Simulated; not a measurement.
System: SnOH, charge 1, singlet. SnOH+ (SMILES [OH+]=[Sn]).
Linear B3LYP-D3(BJ)/def2-TZVP geometry from the program, not shown to be a minimum against bending:
```xyz
3

O      0.0000     0.0000    -1.5731
Sn     0.0000     0.0000     0.3024
H      0.0000     0.0000    -2.5373
```
Charge +1, spin multiplicity 1.

Total energies in def2-TZVPP, 10 correlated electrons, 10 frozen orbitals. UHF or UKS for unpaired electrons; spin-orbit terms are left out. Correlated methods leave the cores frozen (noble-gas shells, and filled d and f shells in the p block). Past Kr the def2 sets carry scalar-relativistic core potentials. Spin-orbit terms, left out, reach several kcal/mol for Br and I, and more for heavier atoms. The T1 diagnostic of HOSn+ ([OH+]=[Sn], singlet) reaches 0.025 in these runs.

```json
[
 {"method": "HF", "program": "unnamed code", "energy (Eh)": "-288.61317", "minus CCSDT(Q) (mEh)": "324.78"},
 {"method": "MP2", "program": "unnamed code", "energy (Eh)": "-288.91806", "minus CCSDT(Q) (mEh)": "19.89"},
 {"method": "CCSD", "program": "unnamed code", "energy (Eh)": "-288.92441", "minus CCSDT(Q) (mEh)": "13.55"},
 {"method": "CCSD(T)", "program": "unnamed code", "energy (Eh)": "-288.93675", "minus CCSDT(Q) (mEh)": "1.21"},
 {"method": "CCSDT(Q)", "program": "unnamed code", "energy (Eh)": "-288.93795", "minus CCSDT(Q) (mEh)": "0.00"}
]
```

Rough core times of the program's runs on a shared machine: CCSD(T) under 20 s, CCSDT(Q) 3 min.
